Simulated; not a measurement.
C2H8FGaSn, SMILES `C[CH]([GaH2])[SnH2][F]` at its PBE0-D4/def2-TZVP geometry, where that method's forces vanish. Total charge 0; spin multiplicity 1. Sn: def2 effective core potential.

```xyz
13

C    -0.9735   -1.0348    0.6815
C     0.0124   -0.4203   -0.3159
Ga   -0.7981    0.5340   -1.8358
Sn    1.4317    0.8116    0.7119
F     1.9268   -0.2744    2.2345
H    -1.6340   -0.2780    1.1133
H    -0.4668   -1.5356    1.5108
H    -1.6175   -1.7743    0.1968
H     0.6670   -1.1870   -0.7513
H    -2.3483    0.7833   -1.8564
H     0.1260    1.0620   -2.9934
H     0.7767    2.2234    1.4187
H     2.8976    1.0899   -0.1146
```

Q: What forces (eV/Å) does PBE-D4/def2-TZVPP give on these atoms? (An estimate is asked.)

A: The calculation gave: 
```
C1   0.013  0.017 -0.005
C2  -0.148 -0.072 -0.064
Ga3 -0.009  0.053 -0.075
Sn4 -0.026  0.325 -0.310
F5   0.141 -0.326  0.452
H6  -0.132  0.138  0.088
H7   0.092 -0.102  0.168
H8  -0.127 -0.145 -0.091
H9   0.135 -0.126 -0.088
H10 -0.087  0.013  0.007
H11  0.051  0.030 -0.069
H12 -0.081  0.162  0.087
H13  0.178  0.033 -0.100
```

Wall-clock times of runs on this molecule (13 atoms): PBE-D4/def2-TZVPP single point, 3.8 s; PBE0-D4/def2-TZVPP single point, 5.5 s; PBE0-D4/def2-TZVP relaxation, 2 min; PBE0-D4/def2-TZVP vibrational analysis, 5.1 min. They ran on 4 threads of Intel Xeon Platinum 8375C. The hosts were shared with other jobs. The program was a development build.
